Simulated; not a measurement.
## Relative stability

Two isomers of CH5AlBO (charge +1), singlet, relaxed at PBE0-D4/def2-TZVP (vibrations not checked).

A:

```
9
angstrom
O 0.7207 -1.0803 -1.1668
B 0.1719 -0.1879 -0.0806
C -1.0277 0.5821 -0.1391
Al -0.6824 1.0934 1.5768
H 1.6466 -1.3645 -1.1821
H 0.3317 -1.0167 -2.0523
H -1.7932 0.7505 -0.8812
H -0.2785 1.4662 3.0340
H 0.9110 -0.2427 0.8912
```

B:

```csv
atom,x (Å),y (Å),z (Å)
B1,-0.3371,2.2440,0.4432
Al2,-0.0860,0.3777,-0.5220
C3,0.2542,-1.4419,0.4876
O4,0.3824,-2.4635,-0.2379
H5,0.6055,2.9370,0.6706
H6,-1.4224,2.6130,0.7694
H7,-0.0473,-0.3027,-1.9596
H8,0.3498,-1.7181,1.5446
H9,0.3009,-2.2454,-1.1960
```

Basis: def2-TZVPP; cores frozen in the correlated methods. B3LYP uses VWN-RPA correlation.

Question: Which structure is lower at CCSD(T), and by how much? (Judge from chemistry; the value comes from the calculation.)

Answer: By the calculation: A, by 236.5 kJ/mol (electronic energy, against the other). By their contacts, A is CH₅AlBO ([OH2][BH]1[CH][AlH]1), total charge +1 and B is CH₅AlBO ([BH2][AlH][CH][OH]), total charge +1.

All methods give the same order:

```csv
method,E(B) − E(A) (kJ/mol)
PBE-D4,252.5
r2SCAN-D4,259.5
PBE0-D4,252.1
B3LYP-D4,232.9
wB97M-V,246.8
HF,174.0
MP2,268.8
CCSD,228.3
CCSD(T),236.5
```

The T1 diagnostic stays at or below 0.017.

Labels in which every atom is bracketed show which atoms are joined, not bond orders.

Time and hardware: 12 timed runs behind this (inputs of 9 atoms) needed 1.9 to 56 s of wall time each (median 4.3 s), on 2 threads of Arm Neoverse V2 or Intel Xeon Platinum 8259CL. Of these: PBE-D4/def2-TZVPP (2 runs), 1.9 to 3.6 s each; CCSD(T)/def2-TZVPP (2 runs), 43 to 56 s each. The times give a sense of scale, and aren't a controlled comparison. The hosts were shared, and the program was a development build.
